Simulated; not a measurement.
# Molecular dynamics of AlCl2H5O2Si

Input:

```yaml
crystal:
  periodic: [false, false, false]
  atoms:
    - { symbol: Al, position_ang: [-0.093079, 0.481978, 0.150041] }
    - { symbol: O, position_ang: [-0.234032, 0.088615, 1.976628] }
    - { symbol: Si, position_ang: [-1.412768, -0.620366, 2.984129] }
    - { symbol: H, position_ang: [-1.769921, -1.941378, 2.386157] }
    - { symbol: H, position_ang: [-0.806605, -0.800065, 4.339863] }
    - { symbol: H, position_ang: [-2.618418, 0.261844, 3.073963] }
    - { symbol: Cl, position_ang: [1.603098, -0.370702, -0.789639] }
    - { symbol: Cl, position_ang: [-1.972224, 0.343958, -0.809029] }
    - { symbol: O, position_ang: [0.274813, 2.102245, 0.968318] }
    - { symbol: H, position_ang: [1.186602, 2.447629, 0.894619] }
    - { symbol: H, position_ang: [0.083535, 1.242944, 1.937351] }
basis:
  gaussian: { orbitals: "6-31G*" }
hamiltonian:
  xc: pbe
  dispersion: d4
md:
  timestep: 0.5
  n_steps: 200
  ensemble: nve
  temperature: 300.0
  initial_velocities: maxwell_boltzmann
  seed: 7282
```

Command:

```bash
$ dft run input.yaml --threads 4 --pin off --max-ram 5120MiB --backend cpu --events-out ev --progress --plain --runs-dir out
```

It starts at the highest image of a converged band, a first-order saddle point between two minima.

Output, in part (step lines, the closing report, with atoms numbered from 0):

```
md step     0: t =     0.00 fs  T =   300.0 K  F+E_penalty+E_count = -43677.60514029 eV  E_kin = 0.349002 eV  conserved = -43677.25613829 eV  (26 SCF iters)
md step     1: t =     0.50 fs  T =   297.4 K  F+E_penalty+E_count = -43677.60206462 eV  E_kin = 0.345953 eV  conserved = -43677.25611212 eV  (29 SCF iters)
md step     2: t =     1.00 fs  T =   289.9 K  F+E_penalty+E_count = -43677.59326779 eV  E_kin = 0.337225 eV  conserved = -43677.25604265 eV  (29 SCF iters)
md step     3: t =     1.50 fs  T =   278.4 K  F+E_penalty+E_count = -43677.57983360 eV  E_kin = 0.323894 eV  conserved = -43677.25593986 eV  (29 SCF iters)
md step     4: t =     2.00 fs  T =   264.4 K  F+E_penalty+E_count = -43677.56337080 eV  E_kin = 0.307551 eV  conserved = -43677.25582017 eV  (29 SCF iters)
md step     5: t =     2.50 fs  T =   249.3 K  F+E_penalty+E_count = -43677.54575542 eV  E_kin = 0.290052 eV  conserved = -43677.25570346 eV  (28 SCF iters)
md step     6: t =     3.00 fs  T =   234.9 K  F+E_penalty+E_count = -43677.52882120 eV  E_kin = 0.273212 eV  conserved = -43677.25560926 eV  (29 SCF iters)
md step     7: t =     3.50 fs  T =   222.2 K  F+E_penalty+E_count = -43677.51406131 eV  E_kin = 0.258511 eV  conserved = -43677.25555081 eV  (29 SCF iters)
[... lines left out ...]
Total energy: -43677.48556268 eV, -1605.1179887654 hartree
Atom 0 at    -0.061291     0.748883     0.159922 Å, force     0.515626     0.562741    -0.144246 eV/Å
Atom 1 at    -0.244046     0.087241     1.943402 Å, force    -1.350238    -0.624879    -0.628964 eV/Å
Atom 2 at    -1.418760    -0.814225     2.888511 Å, force     1.029503     0.475865     0.496046 eV/Å
Atom 3 at    -2.657133    -0.303662     2.317523 Å, force    -0.698669    -0.273716    -0.156372 eV/Å
Atom 4 at    -0.959411    -2.240663     2.738207 Å, force    -0.479660     0.153815     0.108508 eV/Å
Atom 5 at    -1.200701    -0.252743     4.310398 Å, force    -0.124399    -0.463851    -0.641452 eV/Å
Atom 6 at     1.512241    -0.476682    -0.599820 Å, force     0.153553    -0.055888    -0.018752 eV/Å
Atom 7 at    -1.917666     0.278094    -0.700441 Å, force    -0.640292    -0.135682    -0.192857 eV/Å
Atom 8 at     0.331350     2.406476     0.550133 Å, force    -0.100542    -0.458807     0.196201 eV/Å
Atom 9 at     0.282246     3.090144    -0.135360 Å, force     0.009814     0.028948    -0.136472 eV/Å
Atom 10 at     0.464417     0.411413     2.471027 Å, force     1.685305     0.791453     1.118360 eV/Å
Dipole moment:    -0.304023    -0.101945     1.178895 e Å
```

The steps, from the saved trajectory:

```json
{"time (fs)": "0", "T (K)": "300", "potential energy less start (eV)": "0.000", "conserved less start (meV/atom)": "0.00"}
{"time (fs)": "3", "T (K)": "235", "potential energy less start (eV)": "0.076", "conserved less start (meV/atom)": "0.05"}
{"time (fs)": "6", "T (K)": "197", "potential energy less start (eV)": "0.121", "conserved less start (meV/atom)": "0.04"}
{"time (fs)": "9", "T (K)": "177", "potential energy less start (eV)": "0.144", "conserved less start (meV/atom)": "0.04"}
{"time (fs)": "12", "T (K)": "179", "potential energy less start (eV)": "0.141", "conserved less start (meV/atom)": "0.05"}
{"time (fs)": "15", "T (K)": "250", "potential energy less start (eV)": "0.059", "conserved less start (meV/atom)": "0.02"}
{"time (fs)": "18", "T (K)": "263", "potential energy less start (eV)": "0.044", "conserved less start (meV/atom)": "0.03"}
{"time (fs)": "21", "T (K)": "242", "potential energy less start (eV)": "0.068", "conserved less start (meV/atom)": "0.04"}
{"time (fs)": "24", "T (K)": "235", "potential energy less start (eV)": "0.076", "conserved less start (meV/atom)": "0.02"}
{"time (fs)": "27", "T (K)": "205", "potential energy less start (eV)": "0.111", "conserved less start (meV/atom)": "0.06"}
{"time (fs)": "30", "T (K)": "273", "potential energy less start (eV)": "0.031", "conserved less start (meV/atom)": "0.01"}
{"time (fs)": "33", "T (K)": "273", "potential energy less start (eV)": "0.032", "conserved less start (meV/atom)": "0.07"}
{"time (fs)": "36", "T (K)": "344", "potential energy less start (eV)": "-0.051", "conserved less start (meV/atom)": "-0.03"}
{"time (fs)": "39", "T (K)": "283", "potential energy less start (eV)": "0.020", "conserved less start (meV/atom)": "0.06"}
{"time (fs)": "42", "T (K)": "275", "potential energy less start (eV)": "0.029", "conserved less start (meV/atom)": "0.00"}
{"time (fs)": "45", "T (K)": "279", "potential energy less start (eV)": "0.024", "conserved less start (meV/atom)": "0.00"}
{"time (fs)": "48", "T (K)": "251", "potential energy less start (eV)": "0.058", "conserved less start (meV/atom)": "0.07"}
{"time (fs)": "51", "T (K)": "326", "potential energy less start (eV)": "-0.030", "conserved less start (meV/atom)": "-0.03"}
{"time (fs)": "54", "T (K)": "293", "potential energy less start (eV)": "0.009", "conserved less start (meV/atom)": "0.07"}
{"time (fs)": "57", "T (K)": "276", "potential energy less start (eV)": "0.028", "conserved less start (meV/atom)": "0.02"}
{"time (fs)": "60", "T (K)": "241", "potential energy less start (eV)": "0.068", "conserved less start (meV/atom)": "0.01"}
{"time (fs)": "63", "T (K)": "173", "potential energy less start (eV)": "0.149", "conserved less start (meV/atom)": "0.10"}
{"time (fs)": "66", "T (K)": "242", "potential energy less start (eV)": "0.067", "conserved less start (meV/atom)": "-0.02"}
{"time (fs)": "69", "T (K)": "250", "potential energy less start (eV)": "0.059", "conserved less start (meV/atom)": "0.04"}
{"time (fs)": "72", "T (K)": "269", "potential energy less start (eV)": "0.036", "conserved less start (meV/atom)": "0.06"}
{"time (fs)": "75", "T (K)": "304", "potential energy less start (eV)": "-0.005", "conserved less start (meV/atom)": "-0.05"}
{"time (fs)": "78", "T (K)": "218", "potential energy less start (eV)": "0.096", "conserved less start (meV/atom)": "0.07"}
{"time (fs)": "81", "T (K)": "221", "potential energy less start (eV)": "0.092", "conserved less start (meV/atom)": "0.03"}
{"time (fs)": "84", "T (K)": "248", "potential energy less start (eV)": "0.060", "conserved less start (meV/atom)": "-0.03"}
{"time (fs)": "87", "T (K)": "259", "potential energy less start (eV)": "0.049", "conserved less start (meV/atom)": "0.06"}
{"time (fs)": "90", "T (K)": "312", "potential energy less start (eV)": "-0.014", "conserved less start (meV/atom)": "0.00"}
{"time (fs)": "93", "T (K)": "296", "potential energy less start (eV)": "0.004", "conserved less start (meV/atom)": "-0.03"}
{"time (fs)": "96", "T (K)": "252", "potential energy less start (eV)": "0.057", "conserved less start (meV/atom)": "0.05"}
{"time (fs)": "99", "T (K)": "229", "potential energy less start (eV)": "0.083", "conserved less start (meV/atom)": "0.01"}
```

The run went to its last step. The conserved energy stayed within 0.11 meV per atom of its start (net change 0.099 meV per atom), so the integration is sound. A run of 0.1 ps of so small a system gives no equilibrium averages. The orbitals stay closed-shell, which can raise the energy where a bond breaks towards radicals; this wasn't checked here.

Between its relaxed ends the band would form O2–H11 and break O9–H11. These pairs go: O2–H11 1.20 → 0.94 Å, O9–H11 1.31 → 2.77 Å. In the last frame they stand as after the step (other bonds may differ from the relaxed reactants and products). It ends as one piece, AlCl2H5O2Si. Pairs count as bonded within 1.25 times the sum of covalent radii (0.12 Å more for H–H).

Last frame:

```xyz
11
Properties=species:S:1:pos:R:3
Al -0.061 0.749 0.160
O -0.244 0.087 1.943
Si -1.419 -0.814 2.889
H -2.657 -0.304 2.317
H -0.959 -2.241 2.738
H -1.201 -0.253 4.310
Cl 1.512 -0.477 -0.600
Cl -1.918 0.278 -0.700
O 0.331 2.406 0.550
H 0.282 3.090 -0.135
H 0.464 0.411 2.471
```

Time of the run: 5.3 min on 4 threads of Arm Neoverse V2, on a shared host, peak memory 0.18 GiB.
